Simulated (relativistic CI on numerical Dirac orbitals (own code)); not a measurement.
# Level scheme of Rn39+

Method of calculation: Dirac-Coulomb-Breit CI, orbitals from a KLI potential per configuration, model QED, unscaled Slater integrals (own radial code, finite nucleus).

CI space (outside the closed core [Ar] 3d10): 4s2.4p6.4d10.4f, 4s2.4p6.4d9.4f2, 4s2.4p6.4d10.5s, 4s2.4p5.4d10.4f2, 4s2.4p6.4d10.5p, 4s.4p6.4d10.4f2, 4s2.4p4.4d10.4f3, 4s2.4p6.4d10.5d, 4s2.4p6.4d9.4f.5s, 4s2.4p6.4d8.4f2.5s, 4s2.4p6.4d10.5f, 4s2.4p6.4d9.5s2, 4s2.4p6.4d9.4f.5p, 4p6.4d10.4f3, 4s2.4p6.4d9.5s.5p, 4s2.4p6.4d10.5g. Levels of other configurations are missing.

```
No.    Configuration  Term     J   E (eV)   %  Landé g  Lifetime (s)
 41  4s2.4p6.4d9.4f2    2H  11/2  281.089  48    1.111      5.99e-05
 42  4s2.4p6.4d9.4f2    4F   9/2  281.324  37    1.127      6.46e-11
 43  4s2.4p6.4d9.4f2    4G   5/2  281.396  31    0.920      7.77e-12
 44  4s2.4p6.4d9.4f2    4H  13/2  282.524  49    1.133      1.49e-04
 45  4s2.4p6.4d9.4f2    4F   7/2  282.575  42    1.153      3.29e-11
 46  4s2.4p6.4d9.4f2    2G   9/2  283.029  55    1.145      2.58e-11
 47  4s2.4p6.4d9.4f2    2D   3/2  283.263  31    1.189      8.94e-11
 48  4s2.4p6.4d9.4f2    2P   3/2  283.936  42    1.163      1.47e-10
 49  4s2.4p6.4d9.4f2    2P   1/2  284.549  41    1.432      2.61e-05
 50  4s2.4p6.4d9.4f2    2F   5/2  285.239  50    0.986      4.41e-10
 51  4s2.4p6.4d9.4f2    4H   7/2  285.670  43    0.880      3.97e-12
 52  4s2.4p6.4d9.4f2    4P   5/2  285.678  47    1.318      7.31e-11
 53  4s2.4p6.4d9.4f2    2K  15/2  286.078  65    1.047      9.00e-05
 54  4s2.4p6.4d9.4f2    2H  11/2  286.869  53    1.033      2.33e-05
 55  4s2.4p6.4d9.4f2    2P   3/2  288.366  32    0.937      4.01e-12
 56  4s2.4p6.4d9.4f2    4F   9/2  291.600  38    1.138      1.50e-11
 57  4s2.4p6.4d9.4f2    2F   7/2  291.952  45    1.137      5.25e-09
 58  4s2.4p6.4d9.4f2    2I  13/2  292.044  50    1.082      4.24e-05
 59  4s2.4p6.4d9.4f2    4F   7/2  292.147  29    1.092      4.87e-12
 60  4s2.4p6.4d9.4f2    4F   9/2  293.669  42    1.123      9.31e-12
 61  4s2.4p6.4d9.4f2    4K  11/2  294.240  63    0.826      2.85e-06
 62  4s2.4p6.4d9.4f2    2P   1/2  294.969  54    0.902              
 63  4s2.4p6.4d9.4f2    2D   3/2  296.166  34    1.221      2.38e-10
 64  4s2.4p6.4d9.4f2    4P   5/2  296.518  41    1.280      4.72e-12
 65  4s2.4p6.4d9.4f2    2F   5/2  298.229  56    0.858      1.01e-10
 66  4s2.4p6.4d9.4f2    2H   9/2  300.251  48    0.849      1.13e-10
 67  4s2.4p6.4d9.4f2    2D   5/2  303.367  68    1.117      6.34e-11
 68  4s2.4p6.4d9.4f2    4H   7/2  303.427  44    0.907      1.95e-11
 69  4s2.4p6.4d9.4f2    2P   1/2  303.429  63    0.678      2.48e-06
 70  4s2.4p6.4d9.4f2    4K  13/2  304.313  52    0.976      2.42e-06
 71  4s2.4p6.4d9.4f2    2G   7/2  304.666  36    0.890      6.44e-12
 72  4s2.4p6.4d9.4f2    4H   9/2  305.084  42    0.984      1.06e-09
 73  4s2.4p6.4d9.4f2    2D   5/2  305.253  28    1.017      1.44e-10
 74  4s2.4p6.4d9.4f2    4D   3/2  306.855  28    1.010      2.10e-10
 75  4s2.4p6.4d9.4f2    2I  11/2  307.263  40    0.986      2.50e-06
 76  4s2.4p6.4d9.4f2    4G   7/2  309.037  37    1.034      3.61e-11
 77  4s2.4p6.4d9.4f2    2K  15/2  309.748  42    1.029      2.40e-06
 78  4s2.4p6.4d9.4f2    2H  11/2  309.925  39    1.029      2.19e-06
 79  4s2.4p6.4d9.4f2    2G   9/2  310.058  41    1.056      4.68e-11
 80  4s2.4p6.4d9.4f2    4D   1/2  312.040  56    0.582      2.91e-06
 81  4s2.4p6.4d9.4f2    4F   9/2  312.462  26    1.104      4.45e-11
 82  4s2.4p6.4d9.4f2    2D   5/2  312.809  45    1.117      5.09e-11
 83  4s2.4p6.4d9.4f2    2P   3/2  313.729  33    1.197      1.47e-10
 84  4s2.4p6.4d9.4f2    4H   9/2  314.190  36    0.999      1.64e-09
 85  4s2.4p6.4d9.4f2    2I  11/2  315.174  29    1.077      2.36e-06
 86  4s2.4p6.4d9.4f2    4F   3/2  316.251  60    0.614      3.35e-09
 87  4s2.4p6.4d9.4f2    2G   7/2  316.693  34    1.099      8.59e-11
 88  4s2.4p6.4d9.4f2    4P   5/2  316.843  31    1.245      3.44e-10
 89  4s2.4p6.4d9.4f2    2K  15/2  318.188  43    1.030      2.13e-06
 90  4s2.4p6.4d9.4f2    2I  13/2  318.957  50    1.104      2.13e-06
 91  4s2.4p6.4d9.4f2    2G   7/2  319.708  43    0.977      5.98e-11
 92  4s2.4p6.4d9.4f2    2H  11/2  320.441  51    1.070      2.10e-06
 93  4s2.4p6.4d9.4f2    2G   9/2  322.041  44    1.106      1.24e-08
 94  4s2.4p6.4d10.5s    2S   1/2  322.109  93    1.937              
 95  4s2.4p6.4d9.4f2    4D   3/2  322.377  30    1.004      1.49e-10
 96  4s2.4p6.4d9.4f2    4F   5/2  322.455  57    1.006      1.79e-09
 97  4s2.4p6.4d9.4f2    4P   1/2  323.968  40    1.552      2.27e-06
 98  4s2.4p6.4d9.4f2    2K  13/2  325.551  61    0.992      2.25e-06
 99  4s2.4p6.4d9.4f2    2I  11/2  325.802  44    1.027      2.24e-06
100  4s2.4p6.4d9.4f2    4P   3/2  326.289  46    1.402      3.37e-10
101  4s2.4p6.4d9.4f2    2D   5/2  326.542  34    1.121      5.59e-10
102  4s2.4p6.4d9.4f2    2F   7/2  329.742  37    1.071      1.56e-12
103  4s2.4p6.4d9.4f2    4P   1/2  330.751  39    1.671      2.26e-06
104  4s2.4p6.4d9.4f2    2G   7/2  332.655  87    0.898      2.15e-13
105  4s2.4p6.4d9.4f2    2D   3/2  340.649  79    0.839      7.43e-12
106  4s2.4p6.4d9.4f2    2G   9/2  348.441  93    1.100      1.72e-13
107  4s2.4p6.4d9.4f2    2D   3/2  349.557  96    0.801      1.18e-13
108  4s2.4p6.4d9.4f2    2F   5/2  352.238  92    0.870      1.05e-13
109  4s2.4p6.4d9.4f2    2D   5/2  359.825  91    1.183      1.14e-13
110  4s2.4p6.4d9.4f2    2F   7/2  359.976  94    1.133      1.08e-13
```

Energies count from the lowest computed level; lifetimes are radiative, by E1, M1, E2, M2 decay to levels of this space only; some are left blank where a channel outside the calculation adds to the decay or the decay crosses a small, uncertain gap.

The mean weight of the leading LS term, summed over parents, in these 70 levels is 49 %, and that of the leading jj configuration (from the same eigenvectors) 74 %, so jj coupling describes them better and the LS labels are nominal.

At this charge energies of transitions that change n are usually good to better than 1 %, and those within a shell (Δn = 0) to a few per cent.

LS names give the leading component of a level, which can be under half, so a name can repeat, a term be missing and a line seem to break the LS rules.

Cost: the calculation behind this needed 1.2 s of wall time on one thread (processor not recorded).
